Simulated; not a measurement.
Reaction (ligand exchange at a B–C bond): `BC(C)(F)Cl` + `OB[SiH3]` → `BOB[SiH3]` + `CC(F)Cl`

Gas-phase electronic energies from the program, PBE0-D4/def2-TZVP geometries. CBS: MP2 limit from def2 TZ/QZ plus the TZ coupled-cluster correction, frozen cores. Each species was taken in one conformer, which may not be the lowest. Close contacts that the SMILES don't draw, and that count in the energies: Cl···B 2.08 Å in `BC(C)(F)Cl`.

```tsv
species	CCSD(T)/CBS(def2) energy (Eh)
`BC(C)(F)Cl`	-663.45757
`OB[SiH3]`	-392.07510
`BOB[SiH3]`	-417.48760
`CC(F)Cl`	-638.08166
```

(1) Work out ΔE.

Largest T1 diagnostic among the species: 0.014.

## Answers

(1) ΔE = (-417.48760) + (-638.08166) − (-663.45757) − (-392.07510) = -0.03659 Eh = -23.0 kcal/mol.

From BLYP to BHLYP (50 % exact exchange), in def2-TZVPP and without D4, ΔE moves by −5.8 kcal/mol. In def2-TZVPP, CCSD(T) changes the Hartree–Fock value by +11.0 kcal/mol (the triples alone add +2.1 kcal/mol) and MP2 changes it by +11.3 kcal/mol.

Wall-clock times of runs on species here (8 to 10 atoms): PBE0-D4/def2-TZVPP single point (4 runs), 1.9 to 3.2 s each; PBE0-D4/def2-TZVP vibrational analysis (4 runs), 57 s to 2.3 min each. They ran on 2 to 4 threads of Arm Neoverse V1 or Arm Neoverse V2 (where recorded). Some hosts were shared, and the program was a development build.
